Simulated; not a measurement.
Reactions of `[OH][GeH]([OH])[Cl]`.

Program: an electronic-structure code. Geometries: PBE0-D4/def2-TZVP. ΔE: electronic, gas phase. CCSD(T)/CBS is the MP2 limit (def2-TZVPP, def2-QZVPP) plus CCSD(T) − MP2 in def2-TZVPP, frozen cores. This one scheme is used for every species. Double bonds are as drawn, so ΔE can hold a change between cis and trans. Open shells (•) are unrestricted, without spin–orbit coupling. For Ge outer-core shells are correlated without core-valence functions, which leaves a few kJ/mol of doubt a bond. Scalar relativity is left out up to krypton. Each species was taken in one conformer, which may not be the lowest.

Order these by ΔE at CCSD(T)/CBS, lowest first. (An estimate is asked.)
A. `[OH][GeH]([OH])[Cl]` + `[CH3]`• → `[OH][Ge]([OH])[Cl]`• + CH₄
B. `[OH][GeH]([OH])[Cl]` + `C/C=C/CCl` → `[OH][GeH]([Cl])[CH2]Cl` + `C/C=C/O`
C. `[OH][GeH]([OH])[Cl]` + `[SiH3][GeH2][Cl]` → `[OH][GeH]([Cl])[Cl]` + `[OH][GeH2][SiH3]`
D. `[OH][GeH]([OH])[Cl]` + HCl → `[OH][GeH]([Cl])[Cl]` + H₂O
E. `[OH][GeH]([OH])[Cl]` + `COB(N)O` → `C[O][GeH]([OH])[OH]` + `NB(O)Cl`
F. `[OH][GeH]([OH])[Cl]` + `CN[SiH2]CCl` → `[OH][GeH]([Cl])[CH2]Cl` + `CN[SiH2]O`
G. `[OH][GeH]([OH])[Cl]` + H–F → `[OH][GeH]([OH])[F]` + HCl
H. `[OH][GeH]([OH])[Cl]` + `C[O][AlH][NH2]` → `C[O][GeH]([OH])[Cl]` + `[NH2][AlH][OH]`

A (-0.95 eV), F (-0.54 eV), D (-0.35 eV), H (-0.07 eV), G (+0.08 eV), C (+0.26 eV), E (+0.63 eV), B (+1.03 eV).

Largest T1 diagnostic: 0.014, for `[OH][Ge]([OH])[Cl]`•.

Wall-clock times of runs on species here (2 to 13 atoms): PBE0-D4/def2-TZVPP single point (22 runs), 0.15 to 6.5 s each; PBE0-D4/def2-TZVP vibrational analysis (18 runs), 0.8 s to 3.4 min each. They ran on 2 to 4 threads of various AMD EPYC, Arm Neoverse and Intel Xeon processors (where recorded). Some hosts were shared with other jobs. The program was a development build.
